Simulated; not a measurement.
A geometry optimisation was started from the structure below. C2H9FSi2 (intended: SMILES C[Si](C)(F)[SiH3]), bond Si5-H13 stretched by 0.9 A.

```xyz
14

C      1.0378    -1.4335    -0.3308
Si     0.2946     0.0933     0.4438
C      0.8609     1.6060    -0.4914
F      0.7883     0.2070     2.0519
Si    -1.9317    -0.0409     0.3552
H      0.7113    -1.5073    -1.3885
H      0.6987    -2.3318     0.2247
H      2.1443    -1.3678    -0.2887
H      0.4168     2.5124    -0.0312
H      0.5345     1.5301    -1.5489
H      1.9673     1.6736    -0.4494
H     -2.3553    -0.1398    -1.0493
H     -2.6504    -1.9643     1.5395
H     -2.5170     1.1630     0.9632
```
Charge 0, spin multiplicity 1.

Level of theory: PBE0/def2-TZVP, restricted.

After 10 energy evaluations the energy has fallen by 60.1 kcal/mol and the intended bonds are there. Against the start: Newly counted as bonds: Si5–H13 (2.37 → 1.49 Å). The end point (Cs): minimum.

Final geometry:
```xyz
14

C      1.0998    -1.4726    -0.3166
Si     0.3018     0.0443     0.4147
C      0.8506     1.5930    -0.4645
F      0.7938     0.1584     1.9489
Si    -2.0433    -0.1441     0.4499
H      0.7952    -1.6050    -1.3585
H      0.8197    -2.3731     0.2342
H      2.1894    -1.3821    -0.2912
H      0.4265     2.4852     0.0015
H      0.5347     1.5756    -1.5113
H      1.9405     1.6811    -0.4410
H     -2.5605    -0.2588    -0.9439
H     -2.4767    -1.3538     1.2019
H     -2.6714     1.0519     1.0760
```

Bonds are judged by distance (1.2 times the sum of covalent radii, 1.32 for bridging hydrogen, 1.5 where pieces are held stiffly; atoms across a flat four-ring of two O, N, S or halogen bridges, and doubly bridged s-block atoms, are not joined).
